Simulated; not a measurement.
Consider the redistribution: `[CH3][Ga]([F])[SiH3]` + `BC` → SiH₄ + `C[BH][Ga]([CH3])[F]`.

Gas-phase electronic energies from the program, PBE0-D4/def2-TZVP geometries. CCSD(T)/CBS adds triple-zeta CCSD(T) − MP2 to the extrapolated MP2 energy (def2 sets, frozen cores). This one scheme is used for every species. For Ga outer-core shells are correlated without core-valence functions, which leaves a few kJ/mol of doubt a bond. Scalar relativity is left out up to krypton. One conformer a species, not always the lowest.

| species | HF/def2-TZVPP energy (Eh) |
| --- | --- |
| `[CH3][Ga]([F])[SiH3]` | -2353.10137 |
| `BC` | -65.46777 |
| SiH₄ | -291.25838 |
| `C[BH][Ga]([CH3])[F]` | -2127.29845 |

(1) Work out ΔE.

Largest T1 diagnostic among the species: 0.014.

Results:

(1) ΔE = (-291.25838) + (-2127.29845) − (-2353.10137) − (-65.46777) = 0.01231 Eh = +0.33 eV. CCSD(T)/CBS gives +0.29 eV.

In def2-TZVPP, CCSD(T) changes the Hartree–Fock value by −0.04 eV (the triples alone add −0.00 eV) and MP2 changes it by −0.05 eV.

Wall times of runs on species here (5 to 12 atoms): PBE0-D4/def2-TZVPP single point (4 runs), 0.45 to 4.1 s each; CCSD(T)/def2-TZVPP single point (4 runs), 1 s to 6.2 min each. They ran on 2 to 4 threads of Arm Neoverse V1 (where recorded). Some hosts were shared with other jobs. The program was a development build.
